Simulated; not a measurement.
Reactions of BGeH₅O (`O[BH][GeH3]`).

Calculated with an electronic-structure code (gas phase, PBE0-D4/def2-TZVP geometries, no zero-point term in ΔE). CBS: MP2 limit from def2 TZ/QZ plus the TZ coupled-cluster correction, frozen cores. This one scheme is used for every species. Functionals use def2-TZVPP. For Ge outer-core shells are correlated without core-valence functions, which leaves a few kJ/mol of doubt a bond. Scalar relativity is left out up to krypton. One conformer a species, not always the lowest.

| reaction | CCSD(T)/CBS(def2) (kcal/mol) |
| --- | --- |
| `O[BH][GeH3]` + `C#C[SiH](F)Cl` → `F[SiH](Cl)C#[C][GeH3]` + `BO` | -7.1 |
| `O[BH][GeH3]` + `FC[SiH3]` → `OBC(F)[SiH3]` + GeH₄ | ? |
| `O[BH][GeH3]` + `CCO` → `OBCCO` + GeH₄ | -3.2 |
| `O[BH][GeH3]` + NH₃ → `[NH2][GeH3]` + `BO` | -1.1 |
| `O[BH][GeH3]` + `C=O` → `O=C[BH][GeH3]` + H₂O | ? |
| `O[BH][GeH3]` + `CCC1=CS1` → `CC[BH][GeH3]` + `OC1=CS1` | 49.1 |
| `O[BH][GeH3]` + H₂O → `OBO` + GeH₄ | -35.0 |

Q: Fill in the missing values. (An estimate is asked.)

A: Computed: `O[BH][GeH3]` + `FC[SiH3]` → `OBC(F)[SiH3]` + GeH₄: -5.2 kcal/mol; `O[BH][GeH3]` + `C=O` → `O=C[BH][GeH3]` + H₂O: +32.3 kcal/mol.

Largest T1 diagnostic: 0.018, for `O=C[BH][GeH3]`.

Wall times of runs on species here: PBE0-D4/def2-TZVP vibrational analysis (13 runs), 0.8 s to 3 min each. They ran on 2 threads of various AMD EPYC, Arm Neoverse and Intel Xeon processors (where recorded), plus one NVIDIA H100 GPU for one of the runs. Some shared hosts and GPUs; development build.
